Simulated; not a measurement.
Results of a calculation; reference values are marked as such.
Polarisability of neutral einsteinium, [Rn] 5f11 7s2, at imaginary frequency. Code: a radial shooting solver on a logarithmic mesh with Libxc functionals. Model: scalar-relativistic Kohn-Sham, PBE, spin-unpolarised, spherical densities, finite nucleus; Fermi nuclear charge, rms radius 5.85 fm (estimated from 0.836 A^(1/3) + 0.57 fm). Response by self-consistent Sternheimer equations with the Hartree and adiabatic LDA kernel, the relativistic mass of each level held fixed and spin-orbit coupling left out.

w (hartree),alpha1(iw) (bohr^3)
0.00266,121.7
0.0143,120.4
0.0360,114.1
0.0697,97.91
0.118,73.19
0.186,48.61
0.280,30.47
0.413,19.05
0.605,12.21
0.892,7.959
1.35,5.056
2.12,2.954
3.59,1.478
6.94,0.5589
17.5,0.1232

Static values: alpha1 = 121.7 bohr^3 (18.03 angstrom^3; uncoupled 218.0). C6 = 1744, triple-dipole C9 = 149200 atomic units. One-pole (London) frequency 4 C6 / (3 alpha1^2) = 0.157 hartree, against 0.147 for minus the highest occupied eigenvalue. Recommended static value: 118 bohr^3 (Schwerdtfeger and Nagle, 2023 table).

Beside tabulated values, note that spin-unpolarised runs miss the spin-polarisation part of the exchange energy of open shells.

The run behind this took 1 s (wall time) on one thread (processor not recorded).
